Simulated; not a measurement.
One geometry of closo-1,5-C2B3 (C2H5B3), several levels of theory.

```yaml
crystal:
  periodic: [false, false, false]
  atoms:
    - {symbol: B, position_ang: [0.124381, 0.672162, 0.815300]}
    - {symbol: B, position_ang: [0.663645, -0.823383, -0.116631]}
    - {symbol: B, position_ang: [-0.788024, 0.151220, -0.698668]}
    - {symbol: C, position_ang: [0.686373, 0.643154, -0.634937]}
    - {symbol: C, position_ang: [-0.686374, -0.643157, 0.634932]}
    - {symbol: H, position_ang: [0.264338, 1.428581, 1.732844]}
    - {symbol: H, position_ang: [1.410508, -1.749999, -0.247881]}
    - {symbol: H, position_ang: [1.342941, 1.258381, -1.242331]}
    - {symbol: H, position_ang: [-1.342943, -1.258385, 1.242325]}
    - {symbol: H, position_ang: [-1.674835, 0.321427, -1.484952]}
basis:
  gaussian: {orbitals: def2-TZVP, initial_orbitals: start.molden}
hamiltonian: {xc: pbe}
correlation: {method: rpa}
scf: {omitted_lower_state_checks: [starts]}
```

The file start.molden holds the orbitals of an earlier run on this structure, at another level or in another basis.

```sh
$ dft run in.yaml --threads 2 --pin off --events-out ev --progress --plain --max-ram 4352MiB
```

Shortened log:

```
Functional definition: PBE
1228 factors; integrals over basis functions are off by at most 8.0e-4 eV
mean field evaluation 1: about -4179.1685 eV, gradient 7.6e0 eV
mean field evaluation 2: about -4179.2457 eV, gradient 7.9e-2 eV
mean field evaluation 4: about -4179.2428 eV, gradient 7.3e-5 eV
mean field -4179.24276709 eV, -153.5843388979 hartree, gradient 1.1e-6 eV, S^2 0.000000; 0 other end points of the search recorded, 0 dependent functions left out
5 core orbitals not correlated: weight in the atoms' cores, before any rotation towards them, 1.000 or more for the frozen orbitals, at most 0.000 for the correlated occupied ones
reference -4155.04125628 eV, -152.6949497801 hartree; 11, 11 occupied and 169, 169 virtual orbitals, 1228 factors
Total energy: -4183.17546424 eV, -153.7288628528 hartree
Checks for a lower state left out: starts
```

Run time 6 s (2 threads of Arm Neoverse V1 on a shared host).

The first input with `hamiltonian: {xc: pbe, dispersion: d4}`, `output: {forces: true, orbitals: {seedname: orbitals}}` and without the key `correlation` (abridged; 2.9 s):

```
Functional definition: PBE
mean field -4179.24281027 eV, -153.5843404850 hartree, gradient 8.9e-6 eV, S^2 0.000000
Total energy: -4179.43679210 eV, -153.5914691857 hartree
Atom 0 force     0.011076     0.060233     0.073206 eV/Å
Atom 1 force     0.059874    -0.074205    -0.010491 eV/Å
Atom 2 force    -0.070983     0.013758    -0.063030 eV/Å
Atom 3 force     0.140196     0.131456    -0.129608 eV/Å
Atom 4 force    -0.140150    -0.131231     0.129960 eV/Å
Atom 5 force    -0.017075    -0.092335    -0.112045 eV/Å
Atom 6 force    -0.091221     0.113141     0.016006 eV/Å
Atom 7 force    -0.082870    -0.077656     0.076695 eV/Å
Atom 8 force     0.082886     0.077664    -0.076707 eV/Å
Atom 9 force     0.108267    -0.020825     0.096013 eV/Å
Dipole moment:    -0.000000     0.000000     0.000000 e Å
Checks for a lower state left out: starts
```

The first input with `gaussian: {orbitals: def2-SVP, initial_orbitals: start.molden}`, `hamiltonian: {xc: pbe0, dispersion: d4}`, `output: {orbitals: {seedname: orbitals}}` and without the key `correlation` (abridged; 1.4 s):

```
Functional definition: PBE0
mean field -4175.96583091 eV, -153.4639137148 hartree, gradient 9.2e-6 eV, S^2 0.000000
Total energy: -4176.12645936 eV, -153.4698167013 hartree
Checks for a lower state left out: starts
```

First input, but with `hamiltonian: {xc: r2scan, dispersion: d4}`, `output: {orbitals: {seedname: orbitals}}` and without the key `correlation` (abridged; 4 s):

```
Functional definition: r2SCAN
mean field -4182.95530553 eV, -153.7207721693 hartree, gradient 1.6e-5 eV, S^2 0.000000
Total energy: -4182.99965774 eV, -153.7224020829 hartree
Checks for a lower state left out: starts
```

As the first input, with `gaussian: {orbitals: def2-SVP, initial_orbitals: start.molden}`, `hamiltonian: {xc: pbe, dispersion: d4}`, `output: {orbitals: {seedname: orbitals}}` and without the key `correlation` (abridged; 1.2 s):

```
Functional definition: PBE
mean field -4174.95419536 eV, -153.4267367938 hartree, gradient 1.9e-5 eV, S^2 0.000000
Total energy: -4175.14816572 eV, -153.4338650733 hartree
Checks for a lower state left out: starts
```

First input, but with `hamiltonian: {xc: pbe0, dispersion: d4}`, `output: {orbitals: {seedname: orbitals}}` and without the key `correlation` (abridged; 2.9 s):

```
Functional definition: PBE0
mean field -4180.17019042 eV, -153.6184210770 hartree, gradient 9.6e-6 eV, S^2 0.000000
Total energy: -4180.33082653 eV, -153.6243243449 hartree
Checks for a lower state left out: starts
```

The first input with `hamiltonian: {xc: {name: CAM-B3LYP}, dispersion: d4}`, `output: {orbitals: {seedname: orbitals}}` and without the key `correlation` (abridged; 3.6 s):

```
Functional definition: CAM-B3LYP
mean field -4182.67775949 eV, -153.7105725405 hartree, gradient 2.5e-5 eV, S^2 0.000000
Total energy: -4182.83881222 eV, -153.7164911192 hartree
Checks for a lower state left out: starts
```

Geometry: r2SCAN-D4/def2-SVP.

Correlated methods freeze 5 core orbitals.
